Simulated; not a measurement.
Exchange energies: the exact (Fock) value of the Kohn-Sham orbitals and density-functional approximations, as 100 (|E| - |E exact|)/|E exact|, negative where the magnitude is too small. Species: B+ [He] 2s2; Ca [Ar] 4s2; In3+ [Kr] 4d10; Bi37+ [Kr] 4d10. Method: non-relativistic Kohn-Sham, PBE, spin-polarised, spherical densities, point nucleus; computed with a radial shooting solver on a logarithmic mesh with Libxc functionals. Every spin shell is full or empty, so the densities are truly spherical. Functionals are evaluated on that one density, not self-consistently.

\begin{tabular}{lrrrr}
functional & B+ & Ca & In3+ & Bi37+ \\ \hline
exact (hartree) & -3.48367 & -35.1892 & -153.158 & -306.247 \\
LDA & -12.96 & -7.36 & -4.94 & -4.41 \\
PBE & -0.96 & -0.48 & -0.47 & -0.43 \\
PBEsol & -5.31 & -3.25 & -2.32 & -2.06 \\
revPBE & +0.29 & -0.15 & -0.32 & -0.28 \\
RPBE & +0.64 & -0.02 & -0.26 & -0.24 \\
PW91 & -0.63 & -0.06 & -0.05 & -0.03 \\
PW86 & +0.74 & +0.45 & -0.23 & -0.36 \\
OPTX & +0.02 & +0.16 & +1.20 & +1.65 \\
WC & -3.04 & -1.42 & -0.91 & -0.79 \\
B86b & -0.10 & +0.11 & -0.04 & -0.04 \\
G96 & -0.16 & +0.12 & +0.31 & +0.42 \\
revTPSS & +0.30 & -0.55 & -0.94 & -0.94 \\
SCAN & -0.26 & +0.27 & +0.15 & +0.04 \\
r2SCAN & -0.32 & -0.02 & -0.11 & -0.19 \\
\end{tabular}

Run times: 4 timed runs behind this needed 0.09 to 0.21 s of wall time each, on one thread (processor not recorded).
